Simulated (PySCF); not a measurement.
## Relativistic effects on the NMR shieldings of SMILES [H]/N=[CH]\[PbH3], CH$_{5}$NPb

Geometry:
| atom | x (Å) | y (Å) | z (Å) |
| --- | --- | --- | --- |
| N1 | 2.022 | -0.401 | -0.111 |
| C2 | 1.106 | 0.348 | 0.323 |
| Pb3 | -1.111 | 0.078 | -0.045 |
| H4 | 1.665 | -1.181 | -0.674 |
| H5 | 1.395 | 1.219 | 0.940 |
| H6 | -1.839 | 1.522 | -0.748 |
| H7 | -1.217 | -1.274 | -1.182 |
| H8 | -1.965 | -0.328 | 1.444 |

[PySCF 2.14.0: GIAO shieldings; PBE0/pcJ-1 (dyall-v2z on Pb), isolated molecule, Gaussian nuclear model, PBE0-D3(BJ)/def2-SVP geometry]

Equivalent atoms are averaged.

Isotropic shieldings, Schrödinger Hamiltonian:
| atoms | σ (ppm) |
| --- | --- |
| Pb3 | 6421 |
| N1 | -217.4 |
| C2 | -8.3 |
| H4 | 18.18 |
| H5 | 21.74 |
| H6/H7/H8 | 27.52 |

(1) How do these values change with scalar relativity and with spin–orbit coupling?

(2) How much does spin–orbit coupling lower the total energy, and what happens to the HOMO–LUMO gap?

Answers

(1) 
| atoms | place against the nearest atom past Zn | scalar change | spin change | σ, full (ppm) |
| --- | --- | --- | --- | --- |
| Pb3 | itself | -66 | +5443 | 11797 |
| N1 | 2 bonds away | +39.3 | +5.0 | -173.1 |
| C2 | bonded | +0.8 | +7.4 | -0.1 |
| H4 | 3 bonds away | +0.85 | +0.28 | 19.31 |
| H5 | 2 bonds away | +0.22 | -0.91 | 21.04 |
| H6/H7/H8 | bonded | -1.36 | -4.26 | 21.90 |

Scalar change: spin-free X2C less non-relativistic. Spin change: spin–orbit X2C less spin-free X2C; at a heavy nucleus it also holds the spin-dependent field terms, which shield all compounds of the element alike (a few ppm at F already). Among H and C the largest spin change is at C2 (bonded): shielded by 7.4 ppm, so its chemical shift falls against a spin-free estimate.

(2) With screened-nuclear spin–orbit coupling the energy falls by 674.1 eV, nearly all of it in the cores of the heavy atoms; the gap goes from 6.16 to 6.14 eV.

Timing: 3 timed runs behind this (PBE0/pcJ-1 Pb:dyall-v2z NMR shielding; inputs of 8 atoms) needed 1.8 to 7.4 min of wall time each, on one thread of Arm Neoverse N1. The hosts were shared with other jobs, which can slow a run.
